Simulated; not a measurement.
Geometry optimisation, RKS PBE-D4/def2-SVP.

Input file:

```yaml
crystal:
  periodic: [false, false, false]
  atoms:
    - { symbol: Al, position_ang: [0.008413, 0.749098, -0.477568] }
    - { symbol: H, position_ang: [0.024779, -0.017357, 2.171678] }
    - { symbol: C, position_ang: [1.74401, 0.018712, -1.002211] }
    - { symbol: H, position_ang: [1.712334, -1.080919, -1.149232] }
    - { symbol: H, position_ang: [2.067019, 0.459983, -1.970643] }
    - { symbol: H, position_ang: [2.538255, 0.248389, -0.262591] }
    - { symbol: C, position_ang: [-1.734273, 0.040177, -1.004632] }
    - { symbol: H, position_ang: [-1.875998, -0.993191, -0.620269] }
    - { symbol: H, position_ang: [-2.57796, 0.656606, -0.633621] }
    - { symbol: H, position_ang: [-1.823033, -0.0262, -2.110455] }
    - { symbol: F, position_ang: [0.026137, 2.176073, 0.436088] }
    - { symbol: H, position_ang: [0.027318, 0.66673, 1.933957] }
basis:
  gaussian: { orbitals: def2-SVP }
hamiltonian:
  xc: pbe
  dispersion: d4
relax:
  f_tol: 0.03
  max_steps: 50
output:
  orbitals: {}
```

Launched with:

```bash
$ dft run input.yaml --threads 2 --pin off --max-ram 3072MiB --backend cpu --events-out ev --progress --plain --runs-dir out
```

**Question.** Where does it end, and by what steps?

**Answer.** It converged. The force dipped under the threshold on the way, but the program's further checks kept it going. After 12 steps the energy has fallen by 0.092 eV; H2 moved furthest, 0.51 Å.

```
step  energy less start (eV)  largest force component (eV/Å)  accepted
   0                  0.0000                           1.803       yes
   1                 -0.0608                           0.375       yes
   2                 -0.0615                           0.933       yes
   3                 -0.0830                           0.332       yes
   4                 -0.0869                           0.069       yes
   5                 -0.0888                           0.038       yes
   6                 -0.0897                           0.053       yes
   7                 -0.0902                           0.024       yes
   8                 -0.0907                           0.024       yes
   9                 -0.0904                           0.184        no
  10                 -0.0915                           0.027       yes
  11                 -0.0912                           0.164        no
  12                 -0.0920                           0.011       yes
```

```xyz
12
Properties=species:S:1:pos:R:3
Al 0.017 0.809 -0.469
H -0.011 -0.196 1.696
C 1.754 0.021 -0.906
H 1.731 -1.089 -0.887
H 2.070 0.315 -1.931
H 2.551 0.363 -0.214
C -1.731 0.055 -0.923
H -1.788 -1.027 -0.675
H -2.559 0.573 -0.398
H -1.928 0.138 -2.014
F 0.034 2.372 0.193
H -0.004 0.564 1.838
```

Whether the end is a true minimum wasn't checked by a vibrational analysis.

Run time: 24 s on 2 threads of Intel(R) Xeon(R) Platinum 8259CL CPU @ 2.50GHz (Skylake/Cascade Lake), with other jobs on the host, peak memory 0.14 GiB.
